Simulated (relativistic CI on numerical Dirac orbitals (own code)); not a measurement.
**At XXVIII: sensitivity of the levels to the model**

Base calculation: Dirac-Coulomb-Breit CI, separate exchange-only KLI orbitals for each configuration, QED by a radiative potential, unscaled Slater integrals.

CI space (outside the closed core [Ar] 3d10): 4s2.4p6.4d10.4f12, 4s2.4p6.4d10.4f11.5s, 4s2.4p6.4d10.4f10.5s2, 4s2.4p6.4d9.4f13, 4s2.4p6.4d10.4f11.5p, 4s2.4p6.4d10.4f10.5s.5p, 4s2.4p6.4d8.4f14, 4s2.4p5.4d10.4f13, 4s2.4p6.4d9.4f12.5s, 4s2.4p6.4d10.4f11.5f, 4s2.4p6.4d10.4f11.6s, 4s2.4p6.4d10.4f11.6p, 4s.4p6.4d10.4f13, 4s2.4p4.4d10.4f14, 4s2.4p5.4d9.4f14, 4p6.4d10.4f14. Levels of other configurations are missing.

Variants: (1) valence Slater integrals scaled by 0.9; (2) Breit term removed; (3) only the first 3 configurations. Shifts of the energy above 4s2.4p6.4d10.4f12 3H_6, in cm⁻¹, for the lowest level and the first level of each name with at least 55 % of one term (blank where a level changes its place among those of its configuration and J or its character, or is not in the variant):

| Level | Base | Δ(1) | Δ(2) | Δ(3) |
| --- | --- | --- | --- | --- |
| 4s2.4p6.4d10.4f12 3H_6 | 0 | 0 | 0 | 0 |
| 4s2.4p6.4d10.4f12 3F_4 | 11186 | -1133 | -894 | +1518 |
| 4s2.4p6.4d10.4f12 3H_5 | 51090 | +167 | +1670 | -18 |
| 4s2.4p6.4d10.4f12 3F_3 | 66580 | -1197 | +931 | +1314 |
| 4s2.4p6.4d10.4f12 3P_0 | 102304 | -8547 | -1707 | +5415 |
| 4s2.4p6.4d10.4f12 3H_4 | 111784 | -432 | +3613 |  |
| 4s2.4p6.4d10.4f12 1I_6 | 114859 | -6533 | +2411 | +151 |
| 4s2.4p6.4d10.4f12 3P_1 | 124173 | -6700 | +6 | +3661 |
| 4s2.4p6.4d10.4f12 1S_0 | 234007 | -12906 | +1379 | +9749 |
| 4s2.4p6.4d10.4f11.5s 5I°_8 | 795961 | +4959 | -5126 | -100 |
| 4s2.4p6.4d10.4f11.5s 5I°_7 | 850447 | +4478 | -3797 | -11 |
| 4s2.4p6.4d10.4f11.5s 3K°_8 | 897837 | -599 | -3104 | -30 |
| 4s2.4p6.4d10.4f11.5s 3P°_0 | 921637 | -2311 | -5794 | -6 |
| 4s2.4p6.4d10.4f11.5s 3K°_6 | 925747 | -1724 | -3178 | +4 |

At this charge transitions that keep the count of f electrons are usually good to a few per cent. Terms inside the open d or f shell come out 10 to 20 % too wide with unscaled integrals. Levels that differ in their count of f electrons can be misplaced by several ten thousand cm⁻¹, since the correlation energy of f electrons is missing or only estimated; rates across such gaps can be off by orders of magnitude.

Ionisation energy from one configuration of each of the two ions, the ground ones as tabulated or assumed: base 942.798 eV; valence Slater integrals scaled by 0.9 943.313 eV. The NIST ASD value (theoretical) is 920 ± 50 eV.

LS names give the leading component of a level, which can be under half, so a name can repeat, a term be missing and a line seem to break the LS rules.

Cost: 4 timed runs behind this took 0.21 to 1.8 s of wall time each, on one thread (processor not recorded).
